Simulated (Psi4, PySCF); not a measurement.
C4H12Si (SMILES CC(C)(C)[SiH3]), singlet, geometry from GFN2-xTB, atoms displaced at random by about 0.03 Å a coordinate. Base run: B3LYP/STO-3G, gradient (PySCF).

PySCF was given this input:
```python
from pyscf import gto, scf, dft

mol = gto.M(
    atom='''
Si   -0.564069    1.431142    0.201451
C     0.088594   -0.368588    0.029092
C     0.323320   -1.009123    1.343740
C    -0.769762   -1.131776   -0.881933
C     1.539525   -0.303687   -0.745642
H    -1.869043    1.381075    0.847962
H    -0.632399    2.082407   -1.180746
H     0.307299    2.206411    1.077404
H     0.622675   -2.019946    1.225199
H    -0.679960   -1.089220    1.737764
H     0.951455   -0.499067    1.982869
H    -1.815030   -1.179214   -0.482090
H    -0.895960   -0.657174   -1.919835
H    -0.405999   -2.158294   -1.101896
H     1.434630    0.172451   -1.684632
H     2.211937    0.287834   -0.097180
H     1.946190   -1.310803   -0.825218
''',
    basis='sto-3g',
    charge=0,
    spin=0,
    verbose=3,
)

mf = dft.RKS(mol)
mf.xc = 'b3lyp'
mf.kernel()
g = mf.nuc_grad_method()
grad = g.kernel()
```

Programs used: Psi4, PySCF; a row that names a program was run with it.

The coordinate followed is z of atom 5.

Variants of this job, named by their change:

```csv
change,dE/dx (Eh/bohr),net force (Eh/bohr)
base,-0.065813,0.000044
grids.level = 5; grid_response = off,-0.065816,0.000005
conv_tol = 1e-6,-0.065813,0.000044
code = psi4,-0.065808,0.000017
grids.level = 0; grid_response = off,-0.066034,0.001609
finite difference step (bohr) = 1e-4; conv_tol = 1e-11,-0.065828,-
finite difference step (bohr) = 1e-5; conv_tol = 1e-11,-0.065828,-
conv_tol = 1e-4,-0.065521,0.000043
finite difference step (bohr) = 0.05; conv_tol = 1e-11,-0.066137,-
grids.level = 1; grid_response = off,-0.065840,0.000091
finite difference step (bohr) = 1e-3; conv_tol = 1e-11,-0.065828,-
finite difference step (bohr) = 0.01; conv_tol = 1e-11,-0.065840,-
```

The net force is zero for an exact gradient.
